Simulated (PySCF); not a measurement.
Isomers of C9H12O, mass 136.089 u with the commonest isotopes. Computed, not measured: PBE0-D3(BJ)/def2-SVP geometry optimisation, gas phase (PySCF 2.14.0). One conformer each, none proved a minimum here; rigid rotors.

Question: Order these by radius of gyration √(Σ m r²/M), largest first.
A. `[CH3:1][CH2:2][O:3][C@H:4]1[C@H:5]2[CH:6]=[CH:7][C@@H:8]1[CH:9]=[CH:10]2` with C1–C2–O3–C4 175°, C2–O3–C4–C5 75°
B. `[CH3:1][CH2:2][O:3][c:4]1[cH:5][cH:6][c:7]([CH3:8])[cH:9][cH:10]1` with C1–C2–O3–C4 180°, C2–O3–C4–C5 180° (4-methylphenetole)
C. `[CH3:1][CH2:2][c:3]1[cH:4][cH:5][c:6]([O:7][CH3:8])[cH:9][cH:10]1` with C1–C2–C3–C4 89°, C5–C6–O7–C8 0° (4-ethylanisole)
D. `[CH3:1][O:2][c:3]1[cH:4][cH:5][cH:6][c:7]([CH3:8])[c:9]1[CH3:10]` with C1–O2–C3–C4 1° (2,3-dimethylanisole)
E. `[CH3:1][CH:2]([CH3:3])[O:4][c:5]1[cH:6][cH:7][cH:8][cH:9][cH:10]1` with C1–C2–O4–C5 78°, C2–O4–C5–C6 -177°
F. `[CH3:1][CH2:2][CH2:3][O:4][c:5]1[cH:6][cH:7][cH:8][cH:9][cH:10]1` with C1–C2–C3–O4 180°, C2–C3–O4–C5 -179°, C3–O4–C5–C6 179°
G. `[CH3:1][O:2][c:3]1[cH:4][c:5]([CH3:6])[cH:7][cH:8][c:9]1[CH3:10]` with C1–O2–C3–C4 -1° (2,5-dimethylanisole)
H. `[CH3:1][O:2][c:3]1[cH:4][c:5]([CH3:6])[cH:7][c:8]([CH3:9])[cH:10]1` with C1–O2–C3–C4 1°

Answer: F (2.653 Å), B (2.566 Å), C (2.491 Å), E (2.386 Å), H (2.341 Å), G (2.269 Å), D (2.233 Å), A (2.180 Å).

Question: Order these by out-of-plane moment Σ m c² = (Ia + Ib − Ic)/2, smallest first.
A. `[CH3:1][CH2:2][c:3]1[cH:4][cH:5][c:6]([O:7][CH3:8])[cH:9][cH:10]1` with C1–C2–C3–C4 89°, C5–C6–O7–C8 0° (4-ethylanisole)
B. `[CH3:1][CH2:2][O:3][C@H:4]1[C@H:5]2[CH:6]=[CH:7][C@@H:8]1[CH:9]=[CH:10]2` with C1–C2–O3–C4 175°, C2–O3–C4–C5 75°
C. `[CH3:1][CH2:2][O:3][c:4]1[cH:5][cH:6][c:7]([CH3:8])[cH:9][cH:10]1` with C1–C2–O3–C4 180°, C2–O3–C4–C5 180° (4-methylphenetole)
D. `[CH3:1][CH:2]([CH3:3])[O:4][c:5]1[cH:6][cH:7][cH:8][cH:9][cH:10]1` with C1–C2–O4–C5 78°, C2–O4–C5–C6 -177° (isopropoxybenzene)

Answer: C (4.79 u·Å²), A (25.39 u·Å²), D (33.78 u·Å²), B (75.06 u·Å²).

Question: Order these by dipole moment, smallest first.
A. `[CH3:1][CH:2]([CH3:3])[O:4][c:5]1[cH:6][cH:7][cH:8][cH:9][cH:10]1` with C1–C2–O4–C5 78°, C2–O4–C5–C6 -177° (isopropoxybenzene)
B. `[CH3:1][CH2:2][O:3][C@H:4]1[C@H:5]2[CH:6]=[CH:7][C@@H:8]1[CH:9]=[CH:10]2` with C1–C2–O3–C4 175°, C2–O3–C4–C5 75°
C. `[CH3:1][O:2][c:3]1[cH:4][cH:5][cH:6][c:7]([CH3:8])[c:9]1[CH3:10]` with C1–O2–C3–C4 1° (2,3-dimethylanisole)
D. `[CH3:1][CH2:2][O:3][c:4]1[cH:5][cH:6][c:7]([CH3:8])[cH:9][cH:10]1` with C1–C2–O3–C4 180°, C2–O3–C4–C5 180° (4-methylphenetole)

Answer: C (0.88 D), B (1.02 D), D (1.18 D), A (1.48 D).

| SMILES | point group | Ia (u·Å²) | Ib (u·Å²) | Ic (u·Å²) | κ | μa (D) | μb (D) | μc (D) |
| --- | --- | --- | --- | --- | --- | --- | --- | --- |
| CCOc1ccc(C)cc1 | – | 108.02 | 792.59 | 891.04 | -0.97 | 0.53 | 1.06 | 0.05 |
| CC(C)Oc1ccccc1 | C1 | 152.62 | 656.08 | 741.14 | -0.93 | 1.11 | 0.97 | 0.16 |
| COc1cc(C)cc(C)c1 | – | 290.24 | 460.10 | 740.72 | -0.21 | 0.55 | 1.06 | 0.04 |
| COc1cc(C)ccc1C | – | 271.33 | 433.80 | 695.57 | -0.23 | 0.05 | 1.45 | 0.04 |
| CCCOc1ccccc1 | Cs | 113.91 | 848.50 | 952.88 | -0.97 | 1.12 | 0.86 | 0.01 |
| CCc1ccc(OC)cc1 | C1 | 129.98 | 739.86 | 819.06 | -0.96 | 0.41 | 1.15 | 0.05 |
| COc1cccc(C)c1C | Cs | 228.63 | 454.48 | 673.57 | -0.50 | 0.86 | 0.17 | 0.01 |
| CCO[C@H]1[C@H]2C=C[C@@H]1C=C2 | C1 | 166.62 | 555.25 | 571.76 | -0.98 | 0.24 | 0.87 | 0.48 |

Time and hardware: 8 timed runs behind this (PBE0-D3(BJ)/def2-SVP geometry optimisation; inputs of 22 atoms) took 80 s to 4.2 min of wall time each (median 2 min), on one thread of AMD EPYC 7R43 or Arm Neoverse V1 (where recorded). Some hosts were shared with other jobs.
